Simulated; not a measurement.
`C[CH](C)[Al]([F])[F]`. Charge 0, multiplicity 1.

```xyz
13

C    -0.7874   -1.2320    0.1950
C     0.2460   -0.1930   -0.2427
C     1.1163    0.2711    0.9262
Al   -0.5508    1.2918   -1.2234
F    -1.9425    1.1156   -2.0840
F     0.1482    2.7813   -1.2634
H    -0.2957   -2.0996    0.6492
H    -1.3941   -1.5929   -0.6386
H    -1.4732   -0.8254    0.9443
H     0.9086   -0.6746   -0.9782
H     1.6288   -0.5797    1.3889
H     0.5174    0.7469    1.7085
H     1.8784    0.9905    0.6181
```

What are the harmonic wavenumbers in cm⁻¹ at PBE0-D4/def2-TZVP (finite differences of forces, unscaled)? (Best estimate.)

The program gave: 19, 97, 146, 220, 229, 253, 277, 315, 390, 544, 806, 904, 908, 923, 985, 990, 1108, 1187, 1244, 1313, 1398, 1418, 1477, 1491, 1494, 1501, 2993, 3027, 3028, 3090, 3091, 3117, 3118.

Is this a minimum?

Yes, all 33 modes are real.

Give the ideal-gas thermochemistry at 298.15 K and 1 bar (rigid rotor, harmonic oscillator; point group Cs, symmetry number 1).

Zero-point energy 257.8 kJ/mol; H(298) − E = 282.4 kJ/mol; entropy 384.5 J/(mol·K), of which translation 167.3, rotation 116.5, vibration 100.7; G(298) − E = 167.8 kJ/mol. Modes under 100 cm⁻¹ are hindered rotations or soft bends, so the harmonic entropy is rough.

And at 400, 500, 600, 800 and 1000 K?


```
T (K)  H − E (kJ/mol)  S (J/mol/K)  G − E (kJ/mol)
  400           296.2        424.0           126.6
  500           312.0        459.2            82.4
  600           329.7        491.4            34.8
  800           369.7        548.9           -69.4
 1000           414.5        598.7          -184.2
```

Wall-clock times of runs on this molecule (13 atoms): PBE0-D4/def2-TZVP relaxation, 1.8 min; PBE0-D4/def2-TZVP vibrational analysis, 4.3 min. They ran on 4 threads of Arm Neoverse V2. The hosts were shared, and the program was a development build.
